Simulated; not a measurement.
The numbers below are computed, except where a source is named.
All-electron atom: Ba I in [Xe] 6s1.5 5d0.5 (fractional occupations, a model configuration).

Level of theory: Dirac Kohn-Sham, exchange-only B88, spin-unpolarised, spherical densities, finite nucleus; open shells fill j = l - 1/2 first; Fermi nuclear charge, rms radius 4.8378 fm (a radial shooting solver on a logarithmic mesh with Libxc functionals).

Energy parts (eV):
total: -221414.91
kinetic: 236423.33
electron-nucleus: -538621.03
Hartree: 86118.27
exchange: -5335.47

Orbitals (lengths in bohr, moments of r in powers of bohr):
orbital,occ.,eigenvalue (eV),<r>,<r^2>
1s1/2,2,-37229.47,0.02558,0.0008884
2s1/2,2,-5880.782,0.1093,0.01415
2p1/2,2,-5540.093,0.09192,0.01041
2p3/2,4,-5158.191,0.09792,0.01168
3s1/2,2,-1239.646,0.2917,0.09735
3p1/2,2,-1096.566,0.2816,0.09214
3p3/2,4,-1022.767,0.2935,0.09988
3d3/2,4,-771.5106,0.2644,0.08262
3d5/2,6,-755.7761,0.2681,0.08483
4s1/2,2,-241.6295,0.6740,0.5128
4p1/2,2,-189.6252,0.6970,0.5528
4p3/2,4,-174.2192,0.7243,0.5968
4d3/2,4,-89.2701,0.7951,0.7349
4d5/2,6,-86.6539,0.8051,0.7534
5s1/2,2,-31.9985,1.643,3.040
5p1/2,2,-18.5976,1.875,3.999
5p3/2,4,-16.5453,1.965,4.394
5d3/2,0.5,-1.0620,3.933,19.69
5d5/2,0,-0.9619,4.070,21.18
6s1/2,1.5,-2.4677,5.023,28.81

The highest occupied level is 5d3/2 at -1.062 eV. The electron density at the nucleus is 3.229e+05 e/bohr^3. Summed over all electrons, <r^2> = 98.42 bohr^2, which gives a Langevin (diamagnetic) susceptibility term of -77.9 x 10^-6 cm^3/mol. The density falls to 0.001 e/bohr^3 at r = 5.36 bohr.

The calculation behind this took 0.16 s of wall time on one thread of Intel Xeon Platinum 8488C. The host was shared with other jobs.
